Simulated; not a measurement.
Reactions of C$_{4}$H$_{9}$F$_{3}$Ge, SMILES `C[C](C)(C)[Ge]([F])([F])[F]`.

Program: an electronic-structure code. Geometries: PBE0-D4/def2-TZVP. ΔE: electronic, gas phase. CCSD(T)/CBS is the MP2 limit (def2-TZVPP, def2-QZVPP) plus CCSD(T) − MP2 in def2-TZVPP, frozen cores. This one scheme is used for every species. DFT in def2-TZVPP. For Ga, Ge outer-core shells are correlated without core-valence functions, which leaves a few kJ/mol of doubt a bond. Scalar relativity is left out up to krypton. Each species was taken in one conformer, which may not be the lowest.

```
                                                                                               reaction  CCSD(T)/CBS(def2) (eV)
                                 `C[C](C)(C)[Ge]([F])([F])[F]` + H₂O → `CC(C)(C)O` + `[F][GeH]([F])[F]`                    0.79
                               `C[C](C)(C)[Ge]([F])([F])[F]` + HCl → `[F][Ge]([F])([F])[Cl]` + `CC(C)C`                       ?
                              `C[C](C)(C)[Ge]([F])([F])[F]` + NH₃ → `[NH2][Ge]([F])([F])[F]` + `CC(C)C`                   -0.09
`C[C](C)(C)[Ge]([F])([F])[F]` + `[OH][Ga]([Cl])[Cl]` → `CC(C)(C)[O][Ga]([Cl])[Cl]` + `[F][GeH]([F])[F]`                    0.72
```

(1) Fill in the missing values. (An estimate is asked.)

Largest T1 diagnostic: 0.012, for `[F][GeH]([F])[F]`.

Answers

(1) The program gave: `C[C](C)(C)[Ge]([F])([F])[F]` + HCl → `[F][Ge]([F])([F])[Cl]` + `CC(C)C`: -0.43 eV.

Wall-clock times of runs on species here (2 to 14 atoms): CCSD(T)/def2-QZVPP single point (3 runs), 0.95 to 10 s each on 2 threads; PBE0-D4/def2-TZVP vibrational analysis (8 runs), 0.8 s to 2.8 min each on 2 to 4 threads. They ran on various AMD EPYC, Arm Neoverse and Intel Xeon processors (where recorded). Some hosts were shared, and the program was a development build.
